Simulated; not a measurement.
Reactions of C2H5BN2O, SMILES `N#CCB(N)O`.

Program: an electronic-structure code. Geometries: PBE0-D4/def2-TZVP. ΔE: electronic, gas phase. CCSD(T)/CBS is the MP2 limit (def2-TZVPP, def2-QZVPP) plus CCSD(T) − MP2 in def2-TZVPP, frozen cores. This one scheme is used for every species, atoms too. For atomizations the MP2-based limit and the directly extrapolated one differ by several kJ/mol either way, and by 10 to 25 for some Ge, Se and Sn compounds, so smaller differences from it don't rank the levels. DFT in def2-TZVPP. B3LYP here is the variant with VWN-RPA as its local correlation; programs differ in this. Open shells (•) are unrestricted, without spin–orbit coupling. Spin–orbit coupling would lower the free atoms: a little for B, C, O. def2 core potentials past Kr. For Te outer-core shells are correlated without core-valence functions, so the limit isn't a true one: a few kJ/mol of doubt a bond, and 10 to 20 or more in all where bonds break to atoms. Each species was taken in one conformer, which may not be the lowest.

```csv
reaction,B3LYP-D4 (kJ/mol)
`N#CCB(N)O` + `OCF` → `N#CCOCF` + `NBO`,108
`N#CCB(N)O` + H₂O → `NB(O)CO` + `C#N`,109
`N#CCB(N)O` + `[SiH3]S` → `N#CS[SiH3]` + `CB(N)O`,33
`N#CCB(N)O` + `CNCF` → `CN(C#N)CF` + `CB(N)O`,41
`N#CCB(N)O` + NH₃ → `NB(N)O` + acetonitrile,-64
`N#CCB(N)O` + HCl → `N#CCCl` + `NBO`,98
`N#CCB(N)O` + `FC(F)(F)O[SiH3]` → `NB(O)O[SiH3]` + `N#CCC(F)(F)F`,-86
`N#CCB(N)O` + H₂Te → `NB(O)[TeH]` + acetonitrile,-20
`N#CCB(N)O` + `CCCC=O` → `NB(O)C=O` + `CCCCC#N`,45
`N#CCB(N)O` → B• + 2 C• + 5 H• + 2 N• + O•,4837
```

(1) Give the CCSD(T)/CBS values in the same order. (Estimate.)

Largest T1 diagnostic: 0.014, for `NB(O)C=O`.

## Answers

(1) The program gave: 113, 112, 37, 48, -61, 102, -91, -24, 42, 4804 kJ/mol.

Wall-clock times of runs on species here (2 to 15 atoms): PBE0-D4/def2-TZVPP single point (25 runs), 0.2 to 4.3 s each on 2 to 4 threads, plus one NVIDIA H100 GPU for one of the runs; PBE0-D4/def2-TZVP vibrational analysis (24 runs), 0.8 s to 2.7 min each on 2 to 4 threads, plus one NVIDIA H100 GPU for 2 of the runs. They ran on various AMD EPYC, Arm Neoverse and Intel Xeon processors (where recorded). Some hosts and some GPUs were shared, so the times are rough. The program was a development build.
